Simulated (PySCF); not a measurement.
PySCF input for Ga2(mu-F)2(H)4 (F2Ga2H4), SMILES [F][GaH2].[F][GaH2] (of the two monomers; the molecule is their bridged dimer), neutral, multiplicity 1, TDA-LC-ωPBE/def2-SVPD. The structure is a stationary point at B3LYP-D3(BJ)/def2-SVP. The isomer is the one that the SMILES or the coordinates give; other isomers of the formula were not compared.

```python
import numpy as np
from pyscf import gto, scf, dft, tdscf

mol = gto.M(
    atom='''
    Ga    0.00000000    0.00000000    1.50965915
    Ga   -0.00000000    0.00000000   -1.50965915
    F     0.00000000   -1.24133595    0.00000000
    H     1.43858730    0.00000000    2.10322823
    H    -1.43858731    0.00000000    2.10322823
    F     0.00000000    1.24133595    0.00000000
    H     1.43858731    0.00000000   -2.10322823
    H    -1.43858730    0.00000000   -2.10322823
    ''',
    basis='def2-SVPD',
    charge=0,
    spin=0,
    symmetry=True,
    max_memory=1600,
    verbose=4,
)
mf = dft.RKS(mol, xc='lc_wpbe').density_fit(auxbasis='def2-universal-jkfit')
mf.grids.level = 3
mf.conv_tol = 1e-9
mf.max_cycle = 100
mf.kernel()
mf.grids = dft.Grids(mol).set(level=1).build(with_non0tab=True)  # coarser grid for the response kernel
td = tdscf.TDA(mf)
td.singlet = True
td.nstates = 10
td.conv_tol = 1e-4
td.positive_eig_threshold = 1e-6
td.kernel(x0=td.get_init_guess(mf, 15))
td.analyze()
tt = tdscf.TDA(mf)
tt.singlet = False
tt.nstates = 4
tt.conv_tol = 1e-4
tt.positive_eig_threshold = 1e-6
tt.kernel(x0=tt.get_init_guess(mf, 9))
tt.analyze(verbose=3)
```

Program output:

```
PySCF version 2.14.0

[INPUT] verbose = 4
[INPUT] num. atoms = 8
[INPUT] num. electrons = 84
[INPUT] charge = 0
[INPUT] spin (= nelec alpha-beta = 2S) = 0
[INPUT] symmetry True subgroup None
[INPUT] Mole.unit = angstrom
[INPUT] Symbol           X                Y                Z      unit          X                Y                Z       unit  Magmom
[INPUT]  1 Ga     0.000000000000   0.000000000000   1.509659150000 AA    0.000000000000   0.000000000000   2.852842334944 Bohr   0.0
[INPUT]  2 Ga     0.000000000000   0.000000000000  -1.509659150000 AA    0.000000000000   0.000000000000  -2.852842334944 Bohr   0.0
[INPUT]  3 F      0.000000000000  -1.241335950000   0.000000000000 AA    0.000000000000  -2.345784974077   0.000000000000 Bohr   0.0
[INPUT]  4 H      1.438587300000   0.000000000000   2.103228230000 AA    2.718536003278   0.000000000000   3.974525332154 Bohr   0.0
[INPUT]  5 H     -1.438587310000   0.000000000000   2.103228230000 AA   -2.718536022175   0.000000000000   3.974525332154 Bohr   0.0
[INPUT]  6 F      0.000000000000   1.241335950000   0.000000000000 AA    0.000000000000   2.345784974077   0.000000000000 Bohr   0.0
[INPUT]  7 H      1.438587310000   0.000000000000  -2.103228230000 AA    2.718536022175   0.000000000000  -3.974525332154 Bohr   0.0
[INPUT]  8 H     -1.438587300000   0.000000000000  -2.103228230000 AA   -2.718536003278   0.000000000000  -3.974525332154 Bohr   0.0

nuclear repulsion = 561.159383529676
point group symmetry = D2h
symmetry origin: [0. 0. 0.]
symmetry axis x: [ 1.00000000e+00 -5.68686671e-25  2.79093522e-10]
symmetry axis y: [ 0.00000000e+00  1.00000000e+00 -1.11022302e-16]
symmetry axis z: [-2.79093522e-10  3.33066907e-16  1.00000000e+00]
num. orbitals of irrep Ag = 35
num. orbitals of irrep B1g = 11
num. orbitals of irrep B2g = 16
num. orbitals of irrep B3g = 15
num. orbitals of irrep Au = 8
num. orbitals of irrep B1u = 29
num. orbitals of irrep B2u = 21
num. orbitals of irrep B3u = 19
number of shells = 62
number of NR pGTOs = 266
number of NR cGTOs = 154
basis = def2-SVPD
ecp = {}


[settings echo left out]
init E= -4049.3839746141
HOMO (B3u) = -0.351836431497698  LUMO (B2u) = -0.00713109927085709  gap/eV = 9.37991
cycle= 1 E= -4050.53511220118  delta_E= -1.15  |g|= 0.983  |ddm|= 3.08
HOMO (B3u) = -0.391663717728627  LUMO (B2u) = 0.0332362729964579  gap/eV = 11.56212
cycle= 2 E= -4050.50570802878  delta_E= 0.0294  |g|= 1.17  |ddm|= 1.56
HOMO (B3u) = -0.428756067879709  LUMO (B2u) = 0.0379928418991589  gap/eV = 12.70088
cycle= 3 E= -4050.67884327801  delta_E= -0.173  |g|= 0.0482  |ddm|= 0.774
HOMO (B3u) = -0.423444945622912  LUMO (B2u) = 0.0436800190694133  gap/eV = 12.71112
cycle= 4 E= -4050.6794620401  delta_E= -0.000619  |g|= 0.0383  |ddm|= 0.138
HOMO (B3u) = -0.424012614491586  LUMO (B2u) = 0.0437381414216316  gap/eV = 12.72815
cycle= 5 E= -4050.67967815559  delta_E= -0.000216  |g|= 0.00551  |ddm|= 0.0338
HOMO (B3u) = -0.424286425074106  LUMO (B2u) = 0.0435115755257787  gap/eV = 12.72943
cycle= 6 E= -4050.67968723434  delta_E= -9.08e-06  |g|= 0.000839  |ddm|= 0.0143
HOMO (B3u) = -0.424330683129081  LUMO (B2u) = 0.0434770590645983  gap/eV = 12.72970
cycle= 7 E= -4050.6796875892  delta_E= -3.55e-07  |g|= 0.000167  |ddm|= 0.00298
HOMO (B3u) = -0.424340245517829  LUMO (B2u) = 0.0434761475152716  gap/eV = 12.72993
cycle= 8 E= -4050.67968760586  delta_E= -1.67e-08  |g|= 2.67e-05  |ddm|= 0.000538
HOMO (B3u) = -0.424339858224354  LUMO (B2u) = 0.0434754419990862  gap/eV = 12.72990
cycle= 9 E= -4050.6796876064  delta_E= -5.33e-10  |g|= 3.68e-06  |ddm|= 0.000107
HOMO (B3u) = -0.424340093104317  LUMO (B2u) = 0.0434752789517869  gap/eV = 12.72990
Extra cycle  E= -4050.6796876064  delta_E= -6.37e-12  |g|= 1.7e-06  |ddm|= 1.06e-05
converged SCF energy = -4050.6796876064
tot grids = 35320
Overwritten attributes  positive_eig_threshold  of <class 'pyscf.tdscf.rks.TDA'>


******** <class 'pyscf.tdscf.rks.TDA'> for <class 'pyscf.df.df_jk.DFSymAdaptedRKS'> ********
nstates = 10 singlet
deg_eia_thresh = 1.000e-03
wfnsym = None
conv_tol = 0.0001
eigh lindep = 1e-12
eigh level_shift = 0
eigh max_cycle = 100


Excitation energies (eV)
[7.20878944 7.37817162 8.32776074 8.47704358 8.95863887 8.97741802
 9.19289224 9.90570478 9.91529677 9.99120753]

** Singlet excitation energies and oscillator strengths **
Excited State   1:  B1g      7.20879 eV    171.99 nm  f=0.0000
      41 -> 47        0.31966
      41 -> 57       -0.11810
      42 -> 43       -0.61023
Excited State   2:   Au      7.37817 eV    168.04 nm  f=0.0000
      41 -> 43       -0.55957
      42 -> 47        0.39573
      42 -> 57       -0.13990
Excited State   3:  B3u      8.32776 eV    148.88 nm  f=0.0060
      41 -> 45        0.22009
      41 -> 49        0.13434
      41 -> 53        0.10555
      41 -> 59       -0.11291
      42 -> 46       -0.59014
      42 -> 48        0.17916
      42 -> 58       -0.10587
Excited State   4:  B2g      8.47704 eV    146.26 nm  f=0.0000
      41 -> 46        0.54549
      41 -> 48       -0.11376
      42 -> 45       -0.31048
      42 -> 49       -0.18505
      42 -> 53       -0.12085
      42 -> 59        0.14893
Excited State   5:  B3u      8.95864 eV    138.40 nm  f=0.7044
      41 -> 45        0.30903
      41 -> 49       -0.15853
      42 -> 44       -0.55636
      42 -> 46        0.13724
      42 -> 48        0.14619
Excited State   6:  B2g      8.97742 eV    138.11 nm  f=0.0000
      41 -> 44       -0.46922
      41 -> 46        0.17694
      41 -> 48        0.16277
      42 -> 45        0.34938
      42 -> 49       -0.25616
Excited State   7:  B3g      9.19289 eV    134.87 nm  f=0.0000
      39 -> 47        0.19140
      40 -> 43       -0.65543
Excited State   8:   Au      9.90570 eV    125.16 nm  f=0.0000
      41 -> 43        0.40311
      42 -> 47        0.55304
Excited State   9:  B1g      9.91530 eV    125.04 nm  f=0.0000
      36 -> 43       -0.24373
      37 -> 48       -0.11228
      41 -> 47       -0.55275
      42 -> 43       -0.29519
      42 -> 55       -0.12440
Excited State  10:  B3u      9.99121 eV    124.09 nm  f=0.6596
      37 -> 43        0.25199
      41 -> 45       -0.20825
      41 -> 49       -0.16456
      42 -> 48        0.56650

** Transition electric dipole moments (AU) **
state          X           Y           Z        Dip. S.      Osc.
  1         0.0000     -0.0000     -0.0000      0.0000      0.0000
  2        -0.0000     -0.0000     -0.0000      0.0000      0.0000
  3        -0.1711      0.0000      0.0000      0.0293      0.0060
  4         0.0000     -0.0000     -0.0000      0.0000      0.0000
  5         1.7915     -0.0000     -0.0000      3.2093      0.7044
  6         0.0000      0.0000      0.0000      0.0000      0.0000
  7         0.0000     -0.0000     -0.0000      0.0000      0.0000
  8        -0.0000      0.0000     -0.0000      0.0000      0.0000
  9         0.0000     -0.0000      0.0000      0.0000      0.0000
 10         1.6416      0.0000     -0.0000      2.6948      0.6596

** Transition velocity dipole moments (imaginary part, AU) **
state          X           Y           Z        Dip. S.      Osc.
  1         0.0000     -0.0000     -0.0000      0.0000      0.0000
  2        -0.0000     -0.0000     -0.0000      0.0000      0.0000
  3         0.0441      0.0000      0.0000      0.0019      0.0042
  4         0.0000     -0.0000     -0.0000      0.0000      0.0000
  5         0.5040     -0.0000      0.0000      0.2540      0.5143
  6         0.0000      0.0000      0.0000      0.0000      0.0000
  7         0.0000     -0.0000     -0.0000      0.0000      0.0000
  8         0.0000      0.0000     -0.0000      0.0000      0.0000
  9         0.0000     -0.0000      0.0000      0.0000      0.0000
 10         0.4658      0.0000     -0.0000      0.2170      0.3940

** Transition magnetic dipole moments (imaginary part, AU) **
state          X           Y           Z
  1        -0.0000     -0.0000      2.0035
  2        -0.0000     -0.0000     -0.0000
  3         0.0000      0.0000      0.0000
  4        -0.0000     -2.4952     -0.0000
  5         0.0000      0.0000      0.0000
  6         0.0000     -2.6472      0.0000
  7        -3.1708      0.0000      0.0000
  8        -0.0000     -0.0000     -0.0000
  9        -0.0000     -0.0000     -0.3198
 10        -0.0000      0.0000      0.0000


******** <class 'pyscf.tdscf.rks.TDA'> for <class 'pyscf.df.df_jk.DFSymAdaptedRKS'> ********
nstates = 4 triplet
deg_eia_thresh = 1.000e-03
wfnsym = None
conv_tol = 0.0001
eigh lindep = 1e-12
eigh level_shift = 0
eigh max_cycle = 100


Excitation energies (eV)
[6.60062062 6.71522267 7.3837258  7.42814429]

** Triplet excitation energies and oscillator strengths **
Excited State   1:  B1g      6.60062 eV    187.84 nm  f=0.0000
Excited State   2:   Au      6.71522 eV    184.63 nm  f=0.0000
Excited State   3:  B3u      7.38373 eV    167.92 nm  f=0.0000
Excited State   4:  B2g      7.42814 eV    166.91 nm  f=0.0000
```

Self-consistency was reached.
